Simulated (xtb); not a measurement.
C$_{2}$Cl$_{3}$, doublet, at a GFN2-xTB geometry, atoms displaced at random by about 0.06 Å a coordinate; GFN2-xTB in xtb.

This input is right and runs as meant.

The xtb input:
```
$ xtb mol.xyz --gfn 2 --chrg 0 --uhf 1 --opt --json

# file mol.xyz
5

C      0.06853870     0.22266770     1.11857513
C      0.02340081     0.36609133    -0.24639707
Cl     0.02806972    -0.89624107     2.09991964
Cl     0.07339138    -1.03148062    -1.33263584
Cl     0.04510611     1.75891183    -1.11674697
```

It converges to -17.82047 Eh.

Edit:
```diff
-$ xtb mol.xyz --gfn 2 --chrg 0 --uhf 1 --opt --json
+$ xtb mol.xyz --gfn 2 --chrg 0 --uhf 1 --opt --optimise --json
```

Q: What happens when this is run?

A: An option is misspelt. The program ignores the option; the run is otherwise unchanged.

Edit:
```diff
-$ xtb mol.xyz --gfn 2 --chrg 0 --uhf 1 --opt --json
+$ xtb mol.xyz --gfn 3 --chrg 0 --uhf 1 --opt --json
```

Q: What happens when this is run?

A: --gfn 3 names no method. The program accepts it and gives the same energy as the correct input, -17.82047 Eh, so here the slip does no harm.

Edit:
```diff
-$ xtb mol.xyz --gfn 2 --chrg 0 --uhf 1 --opt --json
+$ xtb mol.xyz --gfn 2 --chrg 0 --uhf 1 --opt --iterations 3 --json
```

Q: What happens when this is run?

A: --iterations 3 is too few SCF cycles. The run doesn't converge: `-1- scf: Self consistent charge iterator did not converge`.
